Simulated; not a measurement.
Species: Lr. Configuration: [Rn] 5f14 7s1.5 7p1 6d0.5 (fractional occupations, a model configuration). All-electron calculation, Dirac Kohn-Sham, BLYP, spin-unpolarised, spherical densities, point nucleus; open shells fill j = l - 1/2 first. Program: a radial shooting solver on a logarithmic mesh with Libxc functionals.

Spin-orbit splittings of the eigenvalues, e(l+1/2) - e(l-1/2), with zeta = 2 splitting/(2l+1) and mean radii in bohr:

shell	occ.	splitting (eV)	zeta (eV)	<r> j=l-1/2	<r> j=l+1/2
2p	6	6848	4565	0.03730	0.04918
3p	6	1624	1083	0.1149	0.1361
3d	10	303.5	121.4	0.1165	0.1225
4p	6	446.8	297.9	0.2619	0.3018
4d	10	77.59	31.03	0.2947	0.3059
4f	14	21.93	6.265	0.2873	0.2926
5p	6	118.8	79.22	0.5497	0.6329
5d	10	17.33	6.932	0.6868	0.7147
5f	14	2.649	0.7568	0.9784	1.015
6p	6	18.42	12.28	1.303	1.593
6d	0.5	0.7125	0.2850	2.854	3.203
7p	1	0.9555	0.6370	4.604	5.922

Time and hardware: the run behind this took 0.35 s of wall time on one thread (processor not recorded).
